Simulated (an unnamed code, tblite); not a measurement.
Cost and result up the ladder for [Ni(CN)4]2- (NiC4N4²⁻) (9 atoms). Charge -2, multiplicity 1. Geometry: PBE-D4/def2-SVPD.

```csv
atom,x (Å),y (Å),z (Å)
Ni1,0.000,0.000,0.000
C2,-0.095,0.597,1.775
N3,-0.154,0.973,2.895
C4,0.703,1.659,-0.520
N5,1.145,2.706,-0.849
C6,0.098,-0.598,-1.775
N7,0.161,-0.976,-2.894
C8,-0.706,-1.658,0.520
N9,-1.152,-2.703,0.847
```

The unnamed code on 4 threads of Arm Neoverse V2 on a shared host; xTB runs through tblite. Times are rough, summed over both states, and most runs start from the orbitals of an earlier one. PBE0-D4/def2-TZVPD serves as the yardstick here, not as an exact answer. The other state is a doublet.

The xTB rows come from tblite. A multiply charged anion in the gas phase is held together partly by the finite basis.

Raw xTB energies of ions are shifted by several eV.

```tsv
level	functions	wall time
GFN1-xTB	41	-
GFN2-xTB	41	-
PBE0-D4/def2-TZVPD (with forces)	344	81 s
r2SCAN-D4/def2-TZVPD	344	81 s
```

Q: Estimate what each level gives for the vertical IE (eV).

A: 
```csv
level,vertical IE (eV),difference from PBE0-D4/def2-TZVPD (eV),remarks
GFN1-xTB,4.86,4.08,–
GFN2-xTB,4.55,3.76,–
PBE0-D4/def2-TZVPD (with forces),0.79,0.00,HOMO above zero (-2 singlet)
r2SCAN-D4/def2-TZVPD,0.86,0.07,HOMO above zero (-2 singlet)
```
